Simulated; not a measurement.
Someone proposes this structure and relaxes it. Al(OH)3 (intended: SMILES [OH][Al]([OH])[OH]), bond Al1-O4 stretched by 0.9 A.

```xyz
7

Al     0.0583    -0.2125     0.1450
O     -1.0293    -1.4676     0.2328
H     -1.8794    -1.6177    -0.1587
O     -0.4780     1.8308    -1.2990
H     -0.0403     2.6434    -1.5146
O      1.4769    -0.2849     0.9986
H      1.8919    -0.8914     1.5958
```
Charge 0, spin multiplicity 1.

What does the optimisation end at, by PBE/def2-TZVP, restricted as run?

After 7 energy evaluations the energy has fallen by 73.9 kcal/mol and the intended bonds are there. Against the start: Newly counted as bonds: Al1–O4 (2.56 → 1.71 Å). The end point (C3h): minimum.

Final geometry:
Bonds (Å): Al1–O2 1.708, Al1–O4 1.708, Al1–O6 1.708, O2–H3 0.967, O4–H5 0.967, O6–H7 0.967; angles (°): O2–Al1–O4 120.0, O2–Al1–O6 120.0, O4–Al1–O6 120.1, Al1–O2–H3 120.2, Al1–O4–H5 120.3, Al1–O6–H7 120.2.

Bonds are judged by distance (1.2 times the sum of covalent radii, 1.32 for bridging hydrogen, 1.5 where pieces are held stiffly; atoms across a flat four-ring of two O, N, S or halogen bridges, and doubly bridged s-block atoms, are not joined).
